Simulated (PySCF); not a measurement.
Vertical excitations of a molecule C3H6BFO2 from TDA-PBE/def2-SVPD (PySCF), as energy in eV (oscillator strength): 6.30 (0.003), 6.48 (0.011), 7.07 (0.000), 7.19 (0.136), 7.19 (0.001), 7.26 (0.001), 7.36 (0.000), 7.49 (0.020), 7.71 (0.051), 7.90 (0.001). Lowest triplet (TDA): 6.25 eV. Geometry optimised at B3LYP-D3(BJ)/def2-SVP. Other conformers were not sampled.

Identify the compound among the candidates.
A. C[C@@]1(F)COB1O
B. OB(F)C1COC1
C. OB(O)C1(F)CC1
D. OB1[C@@H](O)C[C@@H]1F

C, OB(O)C1(F)CC1
